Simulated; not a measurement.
`[F][GaH][ZnH]` + `C=[C](F)[GaH2]` → `C=[C]([GaH2])[GaH][F]` + `[F][ZnH]` at 400 K and 1 bar (redistribution).

Calculated with an electronic-structure code (gas phase, PBE0-D4/def2-TZVP geometries, no zero-point term in ΔE). CBS: MP2 limit from def2 TZ/QZ plus the TZ coupled-cluster correction, frozen cores. For Ga outer-core shells are correlated without core-valence functions, which leaves a few kJ/mol of doubt a bond. Scalar relativity is left out up to krypton. Each species was taken in one conformer, which may not be the lowest.

```
                species  CCSD(T)/CBS energy (Eh)  H − E (kJ/mol)  S (J/(mol·K))
        `[F][GaH][ZnH]`              -3803.33961            63.8          343.9
       `C=[C](F)[GaH2]`              -2102.18893           151.2          346.6
`C=[C]([GaH2])[GaH][F]`              -4026.78419           179.8          427.8
             `[F][ZnH]`              -1878.79355            36.6          246.9
```

H − E and S are ideal-gas, rigid-rotor, harmonic terms from PBE0-D4/def2-TZVP, for one conformer and one mirror image of each species. 1 Eh = 2625.50 kJ/mol, R = 8.31446 J/(mol·K).

Problem. By hand: ΔE, ΔH, ΔS and ΔG.

Solution. ΔE = (-4026.78419) + (-1878.79355) − (-3803.33961) − (-2102.18893) = -0.04920 Eh = -129.2 kJ/mol. Δ(H − E) = 179.8 + 36.6 − 63.8 − 151.2 = 1.4, so ΔH = -127.8 kJ/mol. ΔS = 427.8 + 246.9 − 343.9 − 346.6 = -15.8 J/(mol·K). ΔG = -127.8 − 400 × (-15.8)/1000 = -121.5 kJ/mol.

Problem. By hand: the equilibrium constant, and the temperature at which ΔG would vanish if ΔH and ΔS stayed fixed.

Solution. log₁₀ K = −ΔG/(RT ln 10) = 15.9. ΔG = 0 at ΔH/ΔS = 8089 K, far beyond where these terms or the molecules hold.

ΔH outweighs TΔS. A doubt of 5 kJ/mol in ΔE shifts log₁₀ K by 0.7 here. Other conformers and mirror images would add mixing entropy, several J/(mol·K) or more a flexible species. Modes under 60 cm⁻¹, often nearly free rotors, make the harmonic entropy too high. These are equilibria of isolated gas molecules and say nothing of rates. Largest T1 diagnostic: 0.018 (customary marks: 0.02 for closed shells, 0.045 for open ones).

Wall-clock times of runs on species here (3 to 10 atoms): PBE0-D4/def2-TZVP relaxation (4 runs), 4.9 to 28 s each on 2 threads, plus one NVIDIA H100 GPU for one of the runs; PBE0-D4/def2-TZVP vibrational analysis (4 runs), 9.5 s to 1.8 min each on 2 threads, plus one NVIDIA H100 GPU for one of the runs. They ran on AMD EPYC 7R13 or Arm Neoverse V2. The hosts and some GPUs were shared, so the times are rough. The program was a development build.
